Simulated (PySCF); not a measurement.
Cost against size for one kind of job: PBE0-D3(BJ)/def2-SVP geometry optimisation, gas phase in PySCF 2.14.0; work: geometry optimisation from a GFN2-xTB start shaken at random. Hardware: Arm Neoverse V2, one thread (shared host). Other jobs ran on the host; a repeat could differ by tens of per cent or more. Peak memory is the resident size of the whole Python process, interpreter and libraries included.

```tsv
species (SMILES)	atoms	electrons	basis functions	SCF cycles	gradient evaluations	wall time	peak memory
[NH2][GeH2][SiH3]	10	60	99	38	6	21 s	0.41 GiB
C[BH2-][NH2+]C	14	34	106	47	8	27 s	0.44 GiB
C=C[CH2][GeH2][NH2]	14	66	133	48	7	57 s	0.52 GiB
C=CP1C=C1C(F)(F)F	13	76	150	92	13	2.2 min	0.61 GiB
CCN1C[C@H](C)C=N1	20	62	172	59	9	?	?
[O+]#[C-]->[W-]([SH])(<-[C-]#[O+])(<-[C-]#[O+])(<-[C-]#[O+])<-[C-]#[O+]	13	162	195	69	8	?	?
```

Q: Estimate the withheld figures.

A: `CCN1C[C@H](C)C=N1`: 2.0 min, 0.70 GiB; `[O+]#[C-]->[W-]([SH])(<-[C-]#[O+])(<-[C-]#[O+])(<-[C-]#[O+])<-[C-]#[O+]`: 3.3 min, 1.2 GiB.

Q: With all rows, how does the wall time grow with the number of basis functions N?

A: A straight line through log(time) against log(N) has slope 3.3 between N = 99 and 195, and the rows scatter about it by a factor of about 1.2 (standard error of the fit). This is a fit to these rows, whose iteration counts differ, not the method's formal scaling.

Q: Which species took longest, and how many times the shortest run?

A: `[O+]#[C-]->[W-]([SH])(<-[C-]#[O+])(<-[C-]#[O+])(<-[C-]#[O+])<-[C-]#[O+]`, at 3.3 min: about 9.4 times the shortest (21 s).
